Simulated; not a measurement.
**Molecular dynamics of BrH5OSi**

input.yaml

```yaml
crystal:
  periodic: [false, false, false]
  atoms:
    - { symbol: Si, position_ang: [0.093711, -0.124546, -0.167744] }
    - { symbol: H, position_ang: [-0.113719, 0.020312, 1.552256] }
    - { symbol: H, position_ang: [1.451149, 0.22785, -0.527256] }
    - { symbol: O, position_ang: [-0.765606, 1.265354, -0.31344] }
    - { symbol: H, position_ang: [-1.710541, 1.27903, -0.324452] }
    - { symbol: H, position_ang: [-0.72026, -1.228519, -0.651387] }
    - { symbol: Br, position_ang: [1.440712, -2.292743, 1.104154] }
    - { symbol: H, position_ang: [0.350853, -0.678339, 1.56687] }
basis:
  gaussian: { orbitals: def2-SVP }
hamiltonian:
  xc: hf
md:
  timestep: 0.5
  n_steps: 200
  ensemble: nve
  temperature: 100.0
  initial_velocities: maxwell_boltzmann
  seed: 10664
```

Run as:

```bash
$ dft run input.yaml --threads 1 --pin off --max-ram 2048MiB --backend cpu --events-out ev --progress --plain --runs-dir out
```

It starts at the highest image of a converged band. Of that band: Neighbouring images differ by up to 1.6 eV, so the band resolves the path poorly. A vibrational analysis at the climbing image gives one clearly imaginary mode, 608i cm⁻¹: a first-order saddle point.

Output, in part (one step line in 3, the closing report, with atoms numbered from 0):

```
md step     0: t =     0.00 fs  T =   100.0 K  F+E_penalty+E_count = -79963.80402255 eV  E_kin = 0.077556 eV  conserved = -79963.72646655 eV  (34 SCF iters)
md step     3: t =     1.50 fs  T =    86.3 K  F+E_penalty+E_count = -79963.79316615 eV  E_kin = 0.066943 eV  conserved = -79963.72622313 eV  (25 SCF iters)
md step     6: t =     3.00 fs  T =    75.5 K  F+E_penalty+E_count = -79963.78473984 eV  E_kin = 0.058532 eV  conserved = -79963.72620774 eV  (26 SCF iters)
md step     9: t =     4.50 fs  T =    74.2 K  F+E_penalty+E_count = -79963.78385423 eV  E_kin = 0.057577 eV  conserved = -79963.72627714 eV  (26 SCF iters)
md step    12: t =     6.00 fs  T =    73.1 K  F+E_penalty+E_count = -79963.78294499 eV  E_kin = 0.056726 eV  conserved = -79963.72621870 eV  (26 SCF iters)
md step    15: t =     7.50 fs  T =    76.3 K  F+E_penalty+E_count = -79963.78547118 eV  E_kin = 0.059140 eV  conserved = -79963.72633079 eV  (26 SCF iters)
md step    18: t =     9.00 fs  T =    72.7 K  F+E_penalty+E_count = -79963.78249812 eV  E_kin = 0.056347 eV  conserved = -79963.72615144 eV  (26 SCF iters)
md step    21: t =    10.50 fs  T =    87.1 K  F+E_penalty+E_count = -79963.79368934 eV  E_kin = 0.067562 eV  conserved = -79963.72612734 eV  (25 SCF iters)
md step    24: t =    12.00 fs  T =   122.0 K  F+E_penalty+E_count = -79963.82097441 eV  E_kin = 0.094621 eV  conserved = -79963.72635355 eV  (26 SCF iters)
md step    27: t =    13.50 fs  T =   147.2 K  F+E_penalty+E_count = -79963.84040865 eV  E_kin = 0.114160 eV  conserved = -79963.72624820 eV  (25 SCF iters)
md step    30: t =    15.00 fs  T =   172.3 K  F+E_penalty+E_count = -79963.85989939 eV  E_kin = 0.133622 eV  conserved = -79963.72627738 eV  (26 SCF iters)
md step    33: t =    16.50 fs  T =   196.9 K  F+E_penalty+E_count = -79963.87891925 eV  E_kin = 0.152683 eV  conserved = -79963.72623613 eV  (26 SCF iters)
md step    36: t =    18.00 fs  T =   228.8 K  F+E_penalty+E_count = -79963.90365901 eV  E_kin = 0.177478 eV  conserved = -79963.72618114 eV  (25 SCF iters)
md step    39: t =    19.50 fs  T =   270.7 K  F+E_penalty+E_count = -79963.93634333 eV  E_kin = 0.209915 eV  conserved = -79963.72642835 eV  (25 SCF iters)
md step    42: t =    21.00 fs  T =   292.3 K  F+E_penalty+E_count = -79963.95293912 eV  E_kin = 0.226703 eV  conserved = -79963.72623632 eV  (25 SCF iters)
md step    45: t =    22.50 fs  T =   317.5 K  F+E_penalty+E_count = -79963.97235963 eV  E_kin = 0.246222 eV  conserved = -79963.72613786 eV  (27 SCF iters)
md step    48: t =    24.00 fs  T =   362.3 K  F+E_penalty+E_count = -79964.00724797 eV  E_kin = 0.280995 eV  conserved = -79963.72625263 eV  (27 SCF iters)
md step    51: t =    25.50 fs  T =   415.2 K  F+E_penalty+E_count = -79964.04819891 eV  E_kin = 0.322045 eV  conserved = -79963.72615387 eV  (27 SCF iters)
md step    54: t =    27.00 fs  T =   483.4 K  F+E_penalty+E_count = -79964.10121564 eV  E_kin = 0.374904 eV  conserved = -79963.72631128 eV  (33 SCF iters)
md step    57: t =    28.50 fs  T =   550.1 K  F+E_penalty+E_count = -79964.15280162 eV  E_kin = 0.426618 eV  conserved = -79963.72618332 eV  (33 SCF iters)
md step    60: t =    30.00 fs  T =   633.1 K  F+E_penalty+E_count = -79964.21703944 eV  E_kin = 0.490992 eV  conserved = -79963.72604789 eV  (27 SCF iters)
md step    63: t =    31.50 fs  T =   749.7 K  F+E_penalty+E_count = -79964.30775697 eV  E_kin = 0.581444 eV  conserved = -79963.72631291 eV  (33 SCF iters)
md step    66: t =    33.00 fs  T =   866.4 K  F+E_penalty+E_count = -79964.39822417 eV  E_kin = 0.671960 eV  conserved = -79963.72626424 eV  (33 SCF iters)
md step    69: t =    34.50 fs  T =   984.8 K  F+E_penalty+E_count = -79964.49005940 eV  E_kin = 0.763794 eV  conserved = -79963.72626570 eV  (33 SCF iters)
md step    72: t =    36.00 fs  T =  1106.9 K  F+E_penalty+E_count = -79964.58472910 eV  E_kin = 0.858453 eV  conserved = -79963.72627639 eV  (33 SCF iters)
md step    75: t =    37.50 fs  T =  1234.4 K  F+E_penalty+E_count = -79964.68351713 eV  E_kin = 0.957364 eV  conserved = -79963.72615273 eV  (34 SCF iters)
md step    78: t =    39.00 fs  T =  1381.0 K  F+E_penalty+E_count = -79964.79743068 eV  E_kin = 1.071055 eV  conserved = -79963.72637604 eV  (33 SCF iters)
md step    81: t =    40.50 fs  T =  1517.0 K  F+E_penalty+E_count = -79964.90290406 eV  E_kin = 1.176539 eV  conserved = -79963.72636463 eV  (33 SCF iters)
md step    84: t =    42.00 fs  T =  1642.6 K  F+E_penalty+E_count = -79965.00012643 eV  E_kin = 1.273909 eV  conserved = -79963.72621696 eV  (34 SCF iters)
md step    87: t =    43.50 fs  T =  1776.8 K  F+E_penalty+E_count = -79965.10432384 eV  E_kin = 1.378016 eV  conserved = -79963.72630820 eV  (33 SCF iters)
md step    90: t =    45.00 fs  T =  1912.8 K  F+E_penalty+E_count = -79965.20969211 eV  E_kin = 1.483478 eV  conserved = -79963.72621431 eV  (34 SCF iters)
md step    93: t =    46.50 fs  T =  2058.8 K  F+E_penalty+E_count = -79965.32309940 eV  E_kin = 1.596747 eV  conserved = -79963.72635215 eV  (33 SCF iters)
md step    96: t =    48.00 fs  T =  2195.5 K  F+E_penalty+E_count = -79965.42910206 eV  E_kin = 1.702713 eV  conserved = -79963.72638883 eV  (34 SCF iters)
md step    99: t =    49.50 fs  T =  2319.4 K  F+E_penalty+E_count = -79965.52498419 eV  E_kin = 1.798829 eV  conserved = -79963.72615568 eV  (34 SCF iters)
md step   102: t =    51.00 fs  T =  2458.7 K  F+E_penalty+E_count = -79965.63318886 eV  E_kin = 1.906867 eV  conserved = -79963.72632214 eV  (27 SCF iters)
md step   105: t =    52.50 fs  T =  2595.9 K  F+E_penalty+E_count = -79965.73962207 eV  E_kin = 2.013310 eV  conserved = -79963.72631166 eV  (26 SCF iters)
md step   108: t =    54.00 fs  T =  2728.3 K  F+E_penalty+E_count = -79965.84226024 eV  E_kin = 2.115932 eV  conserved = -79963.72632784 eV  (27 SCF iters)
md step   111: t =    55.50 fs  T =  2851.4 K  F+E_penalty+E_count = -79965.93790063 eV  E_kin = 2.211456 eV  conserved = -79963.72644420 eV  (27 SCF iters)
md step   114: t =    57.00 fs  T =  2953.9 K  F+E_penalty+E_count = -79966.01714686 eV  E_kin = 2.290923 eV  conserved = -79963.72622371 eV  (26 SCF iters)
md step   117: t =    58.50 fs  T =  3061.2 K  F+E_penalty+E_count = -79966.10051709 eV  E_kin = 2.374151 eV  conserved = -79963.72636634 eV  (27 SCF iters)
md step   120: t =    60.00 fs  T =  3156.0 K  F+E_penalty+E_count = -79966.17412332 eV  E_kin = 2.447634 eV  conserved = -79963.72648978 eV  (27 SCF iters)
md step   123: t =    61.50 fs  T =  3219.6 K  F+E_penalty+E_count = -79966.22338233 eV  E_kin = 2.497015 eV  conserved = -79963.72636767 eV  (27 SCF iters)
md step   126: t =    63.00 fs  T =  3265.8 K  F+E_penalty+E_count = -79966.25926249 eV  E_kin = 2.532801 eV  conserved = -79963.72646123 eV  (26 SCF iters)
md step   129: t =    64.50 fs  T =  3286.7 K  F+E_penalty+E_count = -79966.27536589 eV  E_kin = 2.549026 eV  conserved = -79963.72634024 eV  (26 SCF iters)
md step   132: t =    66.00 fs  T =  3298.0 K  F+E_penalty+E_count = -79966.28417432 eV  E_kin = 2.557816 eV  conserved = -79963.72635835 eV  (25 SCF iters)
md step   135: t =    67.50 fs  T =  3296.2 K  F+E_penalty+E_count = -79966.28294048 eV  E_kin = 2.556411 eV  conserved = -79963.72652995 eV  (33 SCF iters)
md step   138: t =    69.00 fs  T =  3260.7 K  F+E_penalty+E_count = -79966.25521763 eV  E_kin = 2.528868 eV  conserved = -79963.72634983 eV  (25 SCF iters)
md step   141: t =    70.50 fs  T =  3213.3 K  F+E_penalty+E_count = -79966.21849757 eV  E_kin = 2.492102 eV  conserved = -79963.72639511 eV  (33 SCF iters)
md step   144: t =    72.00 fs  T =  3152.2 K  F+E_penalty+E_count = -79966.17110817 eV  E_kin = 2.444732 eV  conserved = -79963.72637602 eV  (32 SCF iters)
md step   147: t =    73.50 fs  T =  3081.0 K  F+E_penalty+E_count = -79966.11584772 eV  E_kin = 2.389512 eV  conserved = -79963.72633578 eV  (32 SCF iters)
md step   150: t =    75.00 fs  T =  3000.5 K  F+E_penalty+E_count = -79966.05363963 eV  E_kin = 2.327093 eV  conserved = -79963.72654625 eV  (32 SCF iters)
md step   153: t =    76.50 fs  T =  2887.6 K  F+E_penalty+E_count = -79965.96587908 eV  E_kin = 2.239539 eV  conserved = -79963.72633962 eV  (32 SCF iters)
md step   156: t =    78.00 fs  T =  2768.7 K  F+E_penalty+E_count = -79965.87366643 eV  E_kin = 2.147330 eV  conserved = -79963.72633652 eV  (32 SCF iters)
md step   159: t =    79.50 fs  T =  2647.3 K  F+E_penalty+E_count = -79965.77956114 eV  E_kin = 2.053125 eV  conserved = -79963.72643576 eV  (32 SCF iters)
md step   162: t =    81.00 fs  T =  2510.7 K  F+E_penalty+E_count = -79965.67355278 eV  E_kin = 1.947216 eV  conserved = -79963.72633697 eV  (32 SCF iters)
md step   165: t =    82.50 fs  T =  2365.2 K  F+E_penalty+E_count = -79965.56085214 eV  E_kin = 1.834316 eV  conserved = -79963.72653567 eV  (32 SCF iters)
md step   168: t =    84.00 fs  T =  2192.0 K  F+E_penalty+E_count = -79965.42636652 eV  E_kin = 1.699989 eV  conserved = -79963.72637758 eV  (32 SCF iters)
md step   171: t =    85.50 fs  T =  2016.6 K  F+E_penalty+E_count = -79965.29023973 eV  E_kin = 1.563976 eV  conserved = -79963.72626416 eV  (32 SCF iters)
md step   174: t =    87.00 fs  T =  1857.1 K  F+E_penalty+E_count = -79965.16670463 eV  E_kin = 1.440254 eV  conserved = -79963.72645048 eV  (32 SCF iters)
md step   177: t =    88.50 fs  T =  1688.6 K  F+E_penalty+E_count = -79965.03592938 eV  E_kin = 1.309582 eV  conserved = -79963.72634694 eV  (32 SCF iters)
md step   180: t =    90.00 fs  T =  1517.7 K  F+E_penalty+E_count = -79964.90345602 eV  E_kin = 1.177095 eV  conserved = -79963.72636133 eV  (32 SCF iters)
md step   183: t =    91.50 fs  T =  1350.6 K  F+E_penalty+E_count = -79964.77369911 eV  E_kin = 1.047452 eV  conserved = -79963.72624757 eV  (33 SCF iters)
md step   186: t =    93.00 fs  T =  1212.9 K  F+E_penalty+E_count = -79964.66674333 eV  E_kin = 0.940692 eV  conserved = -79963.72605176 eV  (32 SCF iters)
md step   189: t =    94.50 fs  T =  1134.7 K  F+E_penalty+E_count = -79964.60626318 eV  E_kin = 0.880060 eV  conserved = -79963.72620272 eV  (32 SCF iters)
md step   192: t =    96.00 fs  T =  1098.4 K  F+E_penalty+E_count = -79964.57797124 eV  E_kin = 0.851875 eV  conserved = -79963.72609590 eV  (32 SCF iters)
md step   195: t =    97.50 fs  T =  1115.3 K  F+E_penalty+E_count = -79964.59095388 eV  E_kin = 0.864951 eV  conserved = -79963.72600274 eV  (33 SCF iters)
md step   198: t =    99.00 fs  T =  1197.8 K  F+E_penalty+E_count = -79964.65513685 eV  E_kin = 0.929002 eV  conserved = -79963.72613497 eV  (32 SCF iters)
md step   200: t =   100.00 fs  T =  1281.7 K  F+E_penalty+E_count = -79964.72014555 eV  E_kin = 0.994057 eV  conserved = -79963.72608875 eV  (34 SCF iters)
Total energy: -79964.72014555 eV, -2938.6492633150 hartree
Atom 0 at     0.513403    -0.669562    -0.777515 Å, force    -0.041933     0.816406     3.450810 eV/Å
Atom 1 at    -1.434394     1.862010     6.383328 Å, force    -0.030367     0.002466     0.026079 eV/Å
Atom 2 at     1.543831     0.104386    -1.481953 Å, force    -0.026713    -0.211472     0.019960 eV/Å
Atom 3 at    -0.119191     0.157622     0.540978 Å, force    -1.701776     2.093391    -2.014035 eV/Å
Atom 4 at    -0.240612    -0.438760     1.274324 Å, force    -0.346566     1.061510    -0.432262 eV/Å
Atom 5 at    -0.420733    -1.336157    -1.644403 Å, force    -0.264790    -0.364489    -0.406252 eV/Å
Atom 6 at     1.186514    -1.910568     1.023854 Å, force     2.381744    -3.395398    -0.618016 eV/Å
Atom 7 at    -1.993829     1.901174     6.878275 Å, force     0.030401    -0.002414    -0.026284 eV/Å
Dipole moment:    -0.079341    -0.022919    -0.514071 e Å
```

The run went to its last step. The conserved energy stayed within 0.062 meV per atom of its start (net change 0.047 meV per atom), so the integration is sound. The kinetic energy rose, since the run started high on the potential surface and went downhill. It ends in pieces (BrH3OSi + H2), so much of that is their flight and rotation, not heat. A run of 0.1 ps of so small a system gives no equilibrium averages. The orbitals stay closed-shell, which can raise the energy where a bond breaks towards radicals; this wasn't checked here.

Between its relaxed ends the band would form Si1–Br7, H2–H8 and break Si1–H2, Br7–H8. These pairs go: Si1–Br7 2.85 → 2.29 Å, H2–H8 0.84 → 0.75 Å, Si1–H2 1.74 → 7.84 Å, Br7–H8 2.00 → 7.68 Å. In the last frame they stand as after the step (other bonds may differ from the relaxed reactants and products). It ends as BrH3OSi + H2. Pairs count as bonded within 1.25 times the sum of covalent radii (0.12 Å more for H–H).

Last frame:

```xyz
8
Properties=species:S:1:pos:R:3
Si 0.513 -0.670 -0.777
H -1.434 1.862 6.383
H 1.544 0.104 -1.482
O -0.119 0.158 0.541
H -0.241 -0.439 1.274
H -0.421 -1.336 -1.644
Br 1.187 -1.911 1.024
H -1.994 1.901 6.878
```

Time of the run: 5 min on 1 thread of Arm Neoverse V2, with other jobs on the host, peak memory 0.16 GiB.
